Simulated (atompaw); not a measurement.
**How hard is this gadolinium (Gd) PAW (atompaw) potential?**

gadolinium, PAW, made with atompaw 4.2.0.5 (PBE, scalar-relativistic). Core [Kr] 4d10, reference 4f7 5s2 5p6 5d1 6s1 6p1. Waves: 5s (bound): rc 1.45 bohr; 6s (bound): rc 2.00 bohr; 5p (bound): rc 2.70 bohr; 6p (bound): rc 2.60 bohr; 5d (bound): rc 3.00 bohr; 5d channel at 3.15 Ry: rc 3.00 bohr; 4f (bound): rc 1.55 bohr; 4f channel at 1.1 Ry: rc 1.55 bohr. Local part: bessel scheme, radius 2.00 bohr. Core correction: smooth core density matched at 1.60 bohr. Augmentation charge: sinc compensation charge, radius 2.25 bohr; PAW radius 3.00 bohr; waves and projectors: custom polynom vanderbiltortho.

The pseudo-atom Hamiltonian at the reference potential is diagonalised in spherical Bessel functions j_l(qr) that vanish at 20 bohr, with q² up to the cutoff. All-electron valence levels (Ry): 5s -3.7518, 6s -0.3571, 5p -2.0989, 6p -0.1407, 5d -0.2610, 4f -0.7342.

Problem. How do the lowest levels (Ry) of each channel move with the cutoff, and are there ghosts?

Solution.

```
cutoff (Ry)     s #1     s #2     p #1     p #2     d #1    d #2     f #1    f #2  Σ f·Δε (mRy)
          8  -3.6954  -0.3537  -2.0876  -0.1388  -0.2569  0.0227   0.0757  0.1835        5859.7
         12  -3.6987  -0.3569  -2.0977  -0.1406  -0.2605  0.0226   0.0757  0.1834        5783.7
         18  -3.7228  -0.3570  -2.0987  -0.1407  -0.2609  0.0226   0.0757  0.1830        5729.0
         25  -3.7450  -0.3571  -2.0988  -0.1407  -0.2610  0.0226  -0.0770  0.0762        4614.6
         35  -3.7506  -0.3571  -2.0989  -0.1407  -0.2610  0.0226  -0.6601  0.0758         521.6
         50  -3.7515  -0.3571  -2.0989  -0.1407  -0.2610  0.0226  -0.7296  0.0758          33.0
         60  -3.7518  -0.3571  -2.0989  -0.1407  -0.2610  0.0226  -0.7301  0.0758          29.3
         80  -3.7518  -0.3571  -2.0989  -0.1407  -0.2610  0.0226  -0.7335  0.0758           5.4
        100  -3.7518  -0.3571  -2.0989  -0.1407  -0.2610  0.0226  -0.7339  0.0758           2.2
        120  -3.7518  -0.3571  -2.0989  -0.1407  -0.2610  0.0226  -0.7341  0.0758           0.9
        160  -3.7519  -0.3571  -2.0989  -0.1407  -0.2610  0.0226  -0.7342  0.0758           0.3
        400  -3.7519  -0.3571  -2.0989  -0.1407  -0.2610  0.0226  -0.7342  0.0758           0.0
```

Result: no extra level below or beside the all-electron valence levels (s, p, d, f tested); 10 mRy is reached at 80 Ry and 1 mRy at 120 Ry.

The atompaw run behind this took 9.5 s (wall time) on one thread (processor not recorded).
